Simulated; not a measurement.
Reaction (substitution at a C–C bond): `CCCC(=O)CCC` + `OBCCl` → `COBCCl` + `CCCC(=O)CC`

Computed with an electronic-structure code on PBE0-D4/def2-TZVP structures; ΔE is electronic, products minus reactants. CBS: MP2 limit from def2 TZ/QZ plus the TZ coupled-cluster correction, frozen cores. DFT in def2-TZVPP. B3LYP here is the variant with VWN-RPA as its local correlation; programs differ in this. Each species was taken in one conformer, which may not be the lowest.

```tsv
level	ΔE (kJ/mol)
B3LYP-D4	58.0
ωB97X-V	61.6
```

(1) What does CCSD(T)/CBS give? (Best estimate.)

Largest T1 diagnostic among the species: 0.012.

Results:

(1) The program gave: +66.1 kJ/mol. The listed levels differ from it by -8.1, -4.5 kJ/mol.

In def2-TZVPP, CCSD(T) changes the Hartree–Fock value by +13.3 kJ/mol (the triples alone add +1.3 kJ/mol) and MP2 changes it by +19.3 kJ/mol. The D4 term adds +3.2 kJ/mol with B3LYP and +1.8 kJ/mol with PBE0; it sums over pairs of atoms, weighted by their polarisabilities, and B3LYP, whose exchange is more repulsive, gets the larger term.

CCSD(T)/CBS has its own doubt, a few kJ/mol and more with outer-core shells, so smaller differences from it don't rank the levels.

Wall-clock times of runs on species here (8 to 22 atoms): PBE0-D4/def2-TZVPP single point (4 runs), 2.6 to 4.1 s each on 2 to 4 threads, plus one NVIDIA H100 GPU for 2 of the runs; PBE0-D4/def2-TZVP vibrational analysis, 95 s on 2 threads. They ran on various AMD EPYC and Arm Neoverse processors. The hosts and some GPUs were shared with other jobs. The program was a development build.
